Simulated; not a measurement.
A geometry optimisation was started from the structure below. [W(O)2Cl2]+ (intended: bonds W1–O2, W1–O3, W1–Cl4, W1–Cl5), bond W1-Cl4 stretched by 0.9 A.

```xyz
5

W      0.2067    -0.1850     0.1158
O      1.4146    -0.7526    -0.8972
O      0.7008     0.0720     1.6960
Cl    -0.8807     2.4548    -1.0231
Cl    -1.4413    -1.5892     0.1086
```
Charge +1, spin multiplicity 2.

Method: PBE0/def2-TZVP with def2 ECPs, unrestricted.

After 10 energy evaluations the energy has fallen by 40.9 kcal/mol and the intended bonds are there. The end point (C2v): first-order saddle, 204i cm⁻¹. The lowest imaginary mode moves mainly O3, O2. The symmetry of the start probably held the run here.
Displaced along the imaginary mode, the structure relaxes by a further 0.04 kcal/mol and now the bonds are those of the previous point (now against before: O–W 1.70/1.78 against 1.74 Å; the imaginary mode lengthens one O–W bond and shortens the other). The end point (Cs): minimum.

Final geometry:
```xyz
5

W      0.0268    -0.0141    -0.0291
O      1.4692    -0.6006    -0.8868
O      0.7215     0.1850     1.5120
Cl    -0.6315     1.9193    -0.8203
Cl    -1.5336    -1.5500     0.0346
```

At the end point <S²> = 0.80. Spin–orbit coupling is left out, which matters for heavy atoms. The multiplicity was held at 2; other spin states were not compared, and one may lie lower. Bonds are judged by distance (1.2 times the sum of covalent radii, 1.32 for bridging hydrogen, 1.5 where pieces are held stiffly; atoms across a flat four-ring of two O, N, S or halogen bridges, and doubly bridged s-block atoms, are not joined).
